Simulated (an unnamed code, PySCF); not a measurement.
This unnamed-code input computes a CCSD(T)/cc-pVDZ energy:

Unnamed-code input:
```yaml
crystal:
  periodic: [false, false, false]
  atoms:
    - {symbol: O, position_ang: [-0.00000000, -0.00000000, -2.01585676]}
    - {symbol: B, position_ang: [-0.00000000, -0.00000000, -0.81788386]}
    - {symbol: B, position_ang: [0.00000000, 0.00000000, 0.81788386]}
    - {symbol: O, position_ang: [0.00000000, 0.00000000, 2.01585676]}
basis:
  gaussian:
    orbitals: cc-pVDZ
magnetization: {spin_polarized: false}
correlation: {method: ccsd_t, electrons: outside_noble_gas}
```

Question: Write an input for the same energy in PySCF and say what it gives.

Answer: 
```python
from pyscf import gto, scf, mp, cc as ccmod

mol = gto.M(
    atom='''
    O    -0.00000000   -0.00000000   -2.01585676
    B    -0.00000000   -0.00000000   -0.81788386
    B     0.00000000    0.00000000    0.81788386
    O     0.00000000    0.00000000    2.01585676
    ''',
    basis='cc-pvdz',
    charge=0,
    spin=0,
    verbose=4,
)

mf = scf.RHF(mol)
mf.conv_tol = 1e-10
mf.max_cycle = 100
mf.kernel()
mp2 = mp.MP2(mf, frozen=4).run()
cc = ccmod.CCSD(mf, frozen=4)
cc.max_cycle = 100
cc.kernel()
et = cc.ccsd_t()
print(f'E(CCSD(T)) = {cc.e_tot + et:.9f}')
```
It gives -199.74535 Eh, and the unnamed code -199.74535 Eh, a difference of 0.00 mEh.
